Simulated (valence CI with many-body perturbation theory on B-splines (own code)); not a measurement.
Ds⁹⁷⁺: E2, M1, M2 decay

Method: valence CI with perturbative core correlation (CI+MBPT): three valence electrons over a frozen Dirac-Fock core [Ne], a basis of 11 s, 11 p, 9 d, 7 f, 5 g, 2 h, 1 i functions for each j, with the one-electron correlation potential Σ1 (screened to all orders), the two-electron term Σ2, the three-electron term Σ3, Breit, model QED; selected single and double excitations, second order for the rest (own B-spline code, finite nucleus).

No measured spectrum was set against this ion. As an estimate, large intervals hold to a few tenths of a per cent, small ones and those within an open d or f shell to about a per cent.

Lines 1 to 17 of 17 in falling wavelength, among levels below 7271.2 eV, chosen from the decays that carry over 1 % of a level's rate. Wavelengths and rates use the calculated energies. Electric multipoles are in the length gauge, E1 and E2 with the static RPA response of the core. Weak lines are less certain than strong ones. Lines between different terms over intervals too small for the method are left out, as are lines whose strength nearly cancels.

Levels are named by their leading jj configuration (3d3/2^4 stands for four electrons in 3d with j = 3/2), which in mixed levels can hold well under half, so a name can repeat and another be missing. Letters in brackets count levels of one name in rising energy.

```tsv
λ vac (nm)	Upper	Lower	Type	A (s⁻¹)	Branch %
0.4641	(3s 3p3/2 3d5/2) J=9/2	(3s 3p1/2 3d5/2) J=7/2	M1	7.98e+10	81.3
0.4641	(3s 3p3/2 3d5/2) J=9/2	(3s 3p1/2 3d5/2) J=7/2	E2	5.43e+09	5.5
0.4636	(3s 3p1/2 3p3/2) J=3/2 [a]	(3s 3p1/2^2) J=1/2	M1	8.29e+10	7.1
0.4595	(3s 3p3/2 3d5/2) J=9/2	(3s 3p1/2 3d5/2) J=5/2 [a]	E2	1.04e+10	10.6
0.4582	(3s 3p1/2 3p3/2) J=5/2	(3s 3p1/2^2) J=1/2	E2	1.39e+10	25.2
0.4539	(3s^2 3p3/2) J=3/2	(3s^2 3p1/2) J=1/2	M1	7.98e+10	47.3
0.4539	(3s^2 3p3/2) J=3/2	(3s^2 3p1/2) J=1/2	E2	1.70e+10	10.1
0.4518	(3s 3p3/2 3d5/2) J=1/2	(3s 3p1/2 3d5/2) J=3/2	M1	8.10e+10	1.4
0.4094	(3s 3p1/2 3p3/2) J=5/2	(3s^2 3p1/2) J=1/2	M2	6.32e+08	1.1
0.3710	(3s 3p1/2 3d3/2) J=3/2 [a]	(3s^2 3p1/2) J=1/2	E2	7.72e+09	4.2
0.3672	(3s 3p1/2 3d3/2) J=5/2	(3s^2 3p1/2) J=1/2	E2	3.19e+10	32.7
0.3639	(3p1/2^2 3d3/2) J=3/2	(3s 3p1/2^2) J=1/2	E2	4.84e+10	11.4
0.3181	(3s 3p3/2 3d5/2) J=7/2 [a]	(3s^2 3p3/2) J=3/2	E2	6.25e+10	1.0
0.3157	(3s 3p1/2 3d5/2) J=5/2 [b]	(3s^2 3p1/2) J=1/2	E2	1.13e+11	4.2
0.3153	(3s 3p1/2 3d5/2) J=3/2	(3s^2 3p1/2) J=1/2	E2	1.23e+11	2.4
0.3145	(3p1/2^2 3d5/2) J=5/2	(3s 3p1/2^2) J=1/2	E2	9.80e+10	3.6
0.3143	(3s 3p3/2 3d5/2) J=1/2	(3s^2 3p3/2) J=3/2	E2	1.23e+11	2.1
```

Run time: the run behind this took 83 s of wall time on one thread of Arm Neoverse V2. The host was shared with other jobs, which can slow a run.
